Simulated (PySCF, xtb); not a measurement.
C3H6GeO, SMILES [O]([GeH3])CC#C. The values are those of a single conformer.

Harmonic wavenumbers (cm⁻¹) from GFN2-xTB (xtb) at its own minimum, in rising order: 29, 105, 154, 188, 284, 387, 569, 574, 622, 638, 695, 752, 786, 837, 974, 977, 1050, 1202, 1317, 1442, 1915, 1968, 2119, 2287, 2837, 2864, 3394.

**Question.** What does PBE-D3(BJ)/def2-SVP (PySCF 2.14.0) give at its own minimum? (An estimate is asked for; the answer gives what the named calculation found.)

**Answer.** 39, 118, 123, 213, 320, 436, 598, 614, 630, 684, 718, 815, 824, 853, 946, 974, 1075, 1206, 1343, 1413, 2058, 2063, 2134, 2170, 2871, 2899, 3408. Paired by order, the mean absolute difference is 37 cm⁻¹ and the zero-point energies are 44.3 and 45.1 kcal/mol.
